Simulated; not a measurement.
Reactions of C₂H₉AlGe, SMILES `[AlH2][CH2][CH2][GeH3]`.

Gas-phase electronic energies from the program, PBE0-D4/def2-TZVP geometries. CCSD(T)/CBS is the MP2 limit (def2-TZVPP, def2-QZVPP) plus CCSD(T) − MP2 in def2-TZVPP, frozen cores. This one scheme is used for every species. Double bonds are as drawn, so ΔE can hold a change between cis and trans. def2 core potentials past Kr. For Ge, I, Se outer-core shells are correlated without core-valence functions, which leaves a few kJ/mol of doubt a bond. Scalar relativity is left out up to krypton. Each species was taken in one conformer, which may not be the lowest. Close contacts that the SMILES don't draw, and that count in the energies: S···Al 2.54 Å in `[AlH2][O]CS`; H···Al 1.86 Å in `N[SiH2]B[CH2][AlH2]`.

```json
{"reaction": "`[AlH2][CH2][CH2][GeH3]` + `BC#C` → `[BH2][AlH2]` + `C#CC[CH2][GeH3]`", "HF/CBS(def2) (kJ/mol)": "84", "MP2/CBS(def2) (kJ/mol)": "98", "CCSD(T)/CBS(def2) (kJ/mol)": "90"}
{"reaction": "`[AlH2][CH2][CH2][GeH3]` + `OCS` → `[AlH2][O]CS` + `C[CH2][GeH3]`", "HF/CBS(def2) (kJ/mol)": "-179", "MP2/CBS(def2) (kJ/mol)": "-184", "CCSD(T)/CBS(def2) (kJ/mol)": "-181"}
{"reaction": "`[AlH2][CH2][CH2][GeH3]` + `B[SiH2]N` → `N[SiH2]B[CH2][AlH2]` + `[CH3][GeH3]`", "HF/CBS(def2) (kJ/mol)": "-94", "MP2/CBS(def2) (kJ/mol)": "-149", "CCSD(T)/CBS(def2) (kJ/mol)": "-146"}
{"reaction": "`[AlH2][CH2][CH2][GeH3]` + HI → `[AlH2][CH2]CI` + GeH₄", "HF/CBS(def2) (kJ/mol)": "10", "MP2/CBS(def2) (kJ/mol)": "9", "CCSD(T)/CBS(def2) (kJ/mol)": "12"}
{"reaction": "`[AlH2][CH2][CH2][GeH3]` + `C/N=C/[SeH]` → `C/N=C\\[Se][AlH2]` + `C[CH2][GeH3]`", "HF/CBS(def2) (kJ/mol)": "-133", "MP2/CBS(def2) (kJ/mol)": "-144", "CCSD(T)/CBS(def2) (kJ/mol)": "-140"}
{"reaction": "`[AlH2][CH2][CH2][GeH3]` + `F/C=C\\S` → `F/C=C/[S][AlH2]` + `C[CH2][GeH3]`", "HF/CBS(def2) (kJ/mol)": "-113", "MP2/CBS(def2) (kJ/mol)": "-128", "CCSD(T)/CBS(def2) (kJ/mol)": "-121"}
{"reaction": "`[AlH2][CH2][CH2][GeH3]` + `C=C=N` → `C=C=[N][AlH2]` + `C[CH2][GeH3]`", "HF/CBS(def2) (kJ/mol)": "-157", "MP2/CBS(def2) (kJ/mol)": "-144", "CCSD(T)/CBS(def2) (kJ/mol)": "-137"}
{"reaction": "`[AlH2][CH2][CH2][GeH3]` + `C=N` → `C=N[CH2][GeH3]` + `[CH3][AlH2]`", "HF/CBS(def2) (kJ/mol)": "-6", "MP2/CBS(def2) (kJ/mol)": "-4", "CCSD(T)/CBS(def2) (kJ/mol)": "-2"}
{"reaction": "`[AlH2][CH2][CH2][GeH3]` + CH₃OH → `CO[CH2][AlH2]` + `[CH3][GeH3]`", "HF/CBS(def2) (kJ/mol)": "22", "MP2/CBS(def2) (kJ/mol)": "42", "CCSD(T)/CBS(def2) (kJ/mol)": "37"}
{"reaction": "`[AlH2][CH2][CH2][GeH3]` + `CO[SiH](O)F` → `CO[SiH](F)[O][GeH3]` + `C[CH2][AlH2]`", "HF/CBS(def2) (kJ/mol)": "-84", "MP2/CBS(def2) (kJ/mol)": "-53", "CCSD(T)/CBS(def2) (kJ/mol)": "-55"}
```

Largest T1 diagnostic: 0.015, for `C=C=[N][AlH2]`.

Wall-clock times of runs on species here (2 to 14 atoms): PBE0-D4/def2-TZVPP single point (27 runs), 0.35 to 4.6 s each on 2 to 4 threads, plus one NVIDIA H100 GPU for 2 of the runs; PBE0-D4/def2-TZVP relaxation (27 runs), 2 to 60 s each on 2 to 4 threads, plus one NVIDIA H100 GPU for 2 of the runs; CCSD(T)/def2-TZVPP single point (27 runs), 0.8 s to 14 min each on 2 to 4 threads, plus one NVIDIA H100 GPU for 2 of the runs; PBE0-D4/def2-TZVP vibrational analysis (18 runs), 3.6 s to 3.9 min each on 2 to 4 threads, plus one NVIDIA H100 GPU for one of the runs. They ran on various AMD EPYC, Arm Neoverse and Intel Xeon processors (where recorded). Some hosts and some GPUs were shared with other jobs. The program was a development build.
